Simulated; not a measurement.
BClH4OSi, SMILES `[SiH3]OBCl`. Total charge 0; spin multiplicity 1.

| atom | x (Å) | y (Å) | z (Å) |
| --- | --- | --- | --- |
| Si1 | 1.000 | 0.566 | 0.377 |
| O2 | -0.649 | 0.314 | 0.346 |
| B3 | -1.420 | -0.551 | -0.317 |
| Cl4 | -0.704 | -1.733 | -1.424 |
| H5 | 1.476 | 0.933 | -0.977 |
| H6 | 1.217 | 1.682 | 1.323 |
| H7 | 1.684 | -0.659 | 0.855 |
| H8 | -2.604 | -0.553 | -0.185 |

(1) List the harmonic frequencies (cm⁻¹, unscaled) at PBE0-D4/def2-TZVP. (An estimate is asked.)

(2) Is this a minimum?

(3) Give the ideal-gas thermochemistry at 298.15 K and 1 bar (rigid rotor, harmonic oscillator; point group Cs, symmetry number 1).

(4) And at 400, 500, 600, 800 and 1000 K?

(5) Rotational constants (cm⁻¹)?

## Answers

(1) Computed: 90, 102, 195, 431, 710, 719, 731, 806, 847, 947, 956, 961, 1119, 1386, 2248, 2256, 2265, 2672.

(2) Yes, all 18 modes are real.

(3) Zero-point energy 116.3 kJ/mol; H(298) − E = 134.0 kJ/mol; entropy 324.4 J/(mol·K), of which translation 165.6, rotation 109.7, vibration 49.2; G(298) − E = 37.2 kJ/mol. Modes under 100 cm⁻¹ are hindered rotations or soft bends, so the harmonic entropy is rough.

(4) 
```csv
T (K),H − E (kJ/mol),S (J/mol/K),G − E (kJ/mol)
400,143.5,351.9,2.8
500,154.4,376.2,-33.7
600,166.5,398.2,-72.4
800,193.3,436.6,-156.0
1000,222.7,469.3,-246.7
```

(5) 0.3679, 0.07969, 0.06706.

Wall-clock times of runs on this molecule (8 atoms): PBE0-D4/def2-TZVP relaxation, 48 s; PBE0-D4/def2-TZVP vibrational analysis, 3.2 min. They ran on 2 threads (processor not recorded). The program was a development build.
